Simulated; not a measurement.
Gas-phase electronic energies from the program, PBE0-D4/def2-TZVP geometries. CCSD(T)/CBS adds triple-zeta CCSD(T) − MP2 to the extrapolated MP2 energy (def2 sets, frozen cores). Functionals use def2-TZVPP. For Br, Ge outer-core shells are correlated without core-valence functions, which leaves a few kJ/mol of doubt a bond. Scalar relativity is left out up to krypton.

Consider the redistribution: `C[Si](F)(Cl)Br` + `FC1=C[CH]1[GeH3]` → `C[SiH](Cl)Br` + `FC1=C[C]1(F)[GeH3]`.

```json
{"level": "BLYP", "ΔE (kJ/mol)": "180.4"}
{"level": "MP2/def2-SVP", "ΔE (kJ/mol)": "184.6"}
```

Question: What does CCSD(T)/CBS give? (An estimate is asked.)

Answer: the program gave: +198.7 kJ/mol. The listed levels differ from it by -18.3, -14.1 kJ/mol.

Largest T1 diagnostic among the species: 0.013.

At CCSD(T), def2-SVP lies −23.1 kJ/mol from the extrapolated value and def2-TZVPP −1.8 kJ/mol. From r2SCAN to r2SCAN0 (25 % exact exchange), in def2-TZVPP and without D4, ΔE moves by +4.2 kJ/mol.

CCSD(T)/CBS has its own doubt, a few kJ/mol and more with outer-core shells, so smaller differences from it don't rank the levels.

Wall-clock times of runs on species here (8 to 10 atoms): PBE0-D4/def2-TZVPP single point (4 runs), 2.4 to 4.8 s each; CCSD(T)/def2-TZVPP single point (4 runs), 57 s to 5.5 min each. They ran on 4 threads of Arm Neoverse N1 or Intel Xeon Platinum 8488C (where recorded). Some hosts were shared with other jobs. The program was a development build.
